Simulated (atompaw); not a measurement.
## LDA (PW92) PAW (atompaw) dataset for Eu (Z = 63), scalar-relativistic all-electron reference.

europium, PAW, made with atompaw 4.2.0.5 (LDA (PW92), scalar-relativistic). Core [Kr] 4d10 5s2, reference 4f7 5p6 5d0 6s1.5 6p0 (charge +0.5). Waves: 6s (bound): rc 3.00 bohr; 6s channel at -0.1 Ry: rc 3.00 bohr; 5p (bound): rc 2.15 bohr; 6p (bound, empty): rc 2.40 bohr; 5d (bound, empty): rc 3.00 bohr; 5d channel at 0.25 Ry: rc 3.00 bohr; 4f (bound): rc 1.20 bohr; 4f channel at 0.85 Ry: rc 1.20 bohr. Local part: bessel scheme, radius 2.70 bohr. Core correction: smooth core density matched at 2.10 bohr. Augmentation charge: besselshape compensation charge, radius 2.60 bohr; PAW radius 3.00 bohr; waves and projectors: custom polynom vanderbiltortho.

All-electron outer shells of the reference configuration (LDA (PW92), scalar-relativistic, ld1.x):

```tsv
shell	level (eV)	outermost node (bohr)	outermost maximum (bohr)
4d	-137.68	0.27	0.57
5s	-47.81	0.67	1.23
5p	-26.88	0.72	1.41
6s	-6.20	1.66	3.43
4f	-5.90	–	0.59
5d	-4.41	0.82	2.13
6p	-3.27	2.00	4.51
```

Calculated quality:

```json
{"Cutoffs needed": "140 Ry and 230 Ry (the cutoffs (Ry, on a coarse ladder) from which the occupation-weighted sum of valence levels, in a spherical-Bessel basis at the reference potential, stays within 10 and 1 mRy of its value at 400 Ry)", "Ghost test": "ghost state, extra bound levels that the all-electron valence spectrum of the same l lacks: s at -57.1 eV; a true bound ghost makes a file unfit for plane-wave use (spherical-Bessel basis up to 400 Ry, 20 bohr box)", "Lowest eigenvalue of the overlap operator": "0.42 (s channel)", "Overlap eigenvalues printed by atompaw (projector basis)": "0.0586, 0.763, 2.51, 2.83, 44.2, 209, 1.29e+03, 8.42e+04", "Share of each valence orbital outside the PAW sphere": "6s 76 %, 5p 2 %, 6p 92 %, 5d 42 %, 4f 1 %"}
```

Generation and tests took about 9.2 s on one core of a shared server CPU.
